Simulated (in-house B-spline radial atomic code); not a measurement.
**Removing one electron from Cn¹⁰⁰⁺**

Closed shell [Ne] 3s2. Computed with an all-electron radial atomic-structure program (B-spline basis): Koopmans values of Dirac-Hartree-Fock plus a diagonal self-energy, in second order or with its direct term screened (direct RPA, with the hole-particle interaction, or full time-dependent Hartree-Fock), linearised in energy; no-pair Dirac-Coulomb Hamiltonian, finite nucleus. Shifts add to the Koopmans value (the ΔSCF shift is orbital relaxation alone); the final value takes TDHF screening with Breit and QED.

The configuration is carried over from the isoelectronic series.

Command:
```bash
python run_mb.py task.json out
```
Settings (nuclear radius in fm, box in bohr, cutoff in hartree):
```
basis_form          2
Z                   112
core_configuration  [Ne] 3s2
rms_radius          6.07159
mass_number         285
speed_of_light      137.036
box_radius          1.576
lmax                7
intervals           54
virtual_cutoff      50176.0
```

Cost of the run: 3.7 s on 1 thread of Intel(R) Xeon(R) 6975P-C, with other jobs on the host.

Energies in eV:

```
subshell  Koopmans  ΔSCF shift  second order  direct RPA  hole-particle  TDHF  Breit + QED  final
   3s1/2  20177.24      -0.408             ?           ?              ?     ?            ?      ?
```

(1) What does the self-energy do to 3s1/2?

Results:

(1) It shifts the removal energy by 4.114 eV in second order, 3.657 with direct RPA, 4.071 with the hole-particle term and 4.058 with TDHF screening (quasi-particle weight 0.997); Breit and QED add -59.958 eV. The final value is 20121.34 eV.
